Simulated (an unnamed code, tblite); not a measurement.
Removing an electron: Al(SMe2)Cl3 (C2H6AlCl3S). Charge 0, multiplicity 1. Geometry: PBE-D4/def2-SVP. The unnamed code, gas phase; energy differences of separate SCF runs; the oxidised species was run as a doublet alone.

```xyz
13

Al    0.4639    0.7235   -1.7719
S     0.1547    0.7440    0.6235
C     1.1208   -0.7285    1.0933
C    -1.5546    0.1199    0.7335
H     0.8441   -1.5800    0.4418
H     0.9459   -0.9555    2.1619
H     2.1817   -0.4619    0.9284
H    -1.6615   -0.7879    0.1083
H    -1.8043   -0.0800    1.7926
H    -2.1984    0.9259    0.3339
Cl    2.5414    1.1644   -1.8831
Cl   -0.9481    2.2127   -2.3327
Cl   -0.0856   -1.2965   -2.2297
```

The xTB rows come from tblite. B3LYP takes the VWN-RPA correlation. Correlated methods freeze 27 core orbitals. The rows differ in basis, and correlated rows in double-zeta sets carry the largest basis error. In CCSD on the charge 1 doublet the largest single amplitude is 0.23, so its Hartree–Fock determinant may place the open shell otherwise than the density functionals do. HOMO above LUMO, or a gap near zero within one spin, warns that the state may not be the lowest or that an electron is smeared out.

```csv
level,−HOMO (eV),vertical IE (eV),−LUMO (eV),HOMO–LUMO gap (eV),remarks
GFN1-xTB,12.47,14.72,7.12,5.35,–
GFN2-xTB,11.31,13.56,6.62,4.69,–
HF/def2-SVP,–,10.37,–,–,–
PBE-D4/def2-TZVP,7.16,9.67,1.44,5.73,gap within one spin near zero (+1 doublet)
B3LYP-D4/def2-TZVP,8.27,10.19,0.69,7.58,–
PBE0-D4/def2-TZVP,8.56,10.27,0.45,8.11,–
MP2/def2-SVP,–,10.85,–,–,–
CCSD/def2-SVP,–,10.68,–,–,–
CCSD(T)/def2-SVP,–,10.57,–,–,–
```

  Raw xTB energy differences between charge states are shifted by several eV; the methods need an empirical correction for them.

Timing (inputs of 13 atoms), on AMD EPYC 7R13: CCSD(T)/def2-SVP single point in the unnamed code (2 runs), 6.5 to 33 s each on one NVIDIA H100 GPU, with 2 threads. The times give a sense of scale. The hosts and some GPUs were shared, and the unnamed code was a development build.
